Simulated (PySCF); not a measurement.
Field gradients from PBE0/pcSseg-1 densities (PySCF, non-relativistic) at PBE0-D3(BJ)/def2-SVP geometries, isolated species, one conformer each; χzz is the principal value of largest magnitude, with Q(14N) = 0.02044 b, Q(33S) = −0.0678 b. A larger basis could move these couplings by a tenth or more.

(1) Rank these 14N sites by the size of the quadrupole coupling, smallest first.
A. The isothiocyanate nitrogen of `S=C=Nc1ccccc1`
B. The nitrogen bridging silicon atoms of `CB(C)N([SiH3])[SiH3]`
C. The pyridine-type nitrogen of `[GeH3][O]c1ccccn1`
D. The nitrogen bonded to Si and 3 H of `N->[Si](<-N)(Cl)(Cl)(Cl)Cl`
E. The silicon-bound nitrogen of `COB(OC)[Si@H](N)[SiH3]`
F. The pyridine-type nitrogen of `c1cc2ccsc2cn1`

(2) These 33S couplings (χzz in MHz, η) are listed in rising order: (-39.18, 0.79); (-31.90, 0.79); (34.48, 0.84); (48.81, 0.73). Assign them to: the thiophene-type sulfur of `c1cc2ccsc2cn1`; the sulfur bonded to 2 C of `N#CSc1ccccc1`; the sulfur bonded to C and Si of `CCCCS[Si](C)(C)Cl`; the ring sulfur of `c1ccc2sncc2c1`.

## Answers

(1) B (1.441 MHz), D (2.015 MHz), A (2.283 MHz), C (4.287 MHz), E (4.715 MHz), F (5.351 MHz).

(2) -39.18 MHz, η 0.79: the ring sulfur of `c1ccc2sncc2c1`; -31.90 MHz, η 0.79: the thiophene-type sulfur of `c1cc2ccsc2cn1`; 34.48 MHz, η 0.84: the sulfur bonded to C and Si of `CCCCS[Si](C)(C)Cl`; 48.81 MHz, η 0.73: the sulfur bonded to 2 C of `N#CSc1ccccc1`.

All sites together:

```tsv
nucleus	site	Vzz (au)	η	χzz (MHz)
14N	the pyridine-type nitrogen of [GeH3][O]c1ccccn1	-0.893	0.06	-4.287
14N	the isothiocyanate nitrogen of S=C=Nc1ccccc1	0.475	0.36	2.283
14N	the silicon-bound nitrogen of COB(OC)[Si@H](N)[SiH3]	-0.982	0.23	-4.715
14N	the nitrogen bridging silicon atoms of CB(C)N([SiH3])[SiH3]	-0.300	0.59	-1.441
14N	the pyridine-type nitrogen of c1cc2ccsc2cn1	-1.114	0.30	-5.351
14N	the nitrogen bonded to Si and 3 H of N->[Si](<-N)(Cl)(Cl)(Cl)Cl	-0.420	0.16	-2.015
33S	the thiophene-type sulfur of c1cc2ccsc2cn1	2.002	0.79	-31.90
33S	the sulfur bonded to 2 C of N#CSc1ccccc1	-3.064	0.73	48.81
33S	the sulfur bonded to C and Si of CCCCS[Si](C)(C)Cl	-2.164	0.84	34.48
33S	the ring sulfur of c1ccc2sncc2c1	2.459	0.79	-39.18
```

Time and hardware: 9 timed runs behind this (PBE0/pcSseg-1 NMR shielding; inputs of 13 to 24 atoms) needed 16 to 68 s of wall time each (median 24 s), on one thread of various Arm Neoverse processors (where recorded). Some hosts were shared with other jobs.
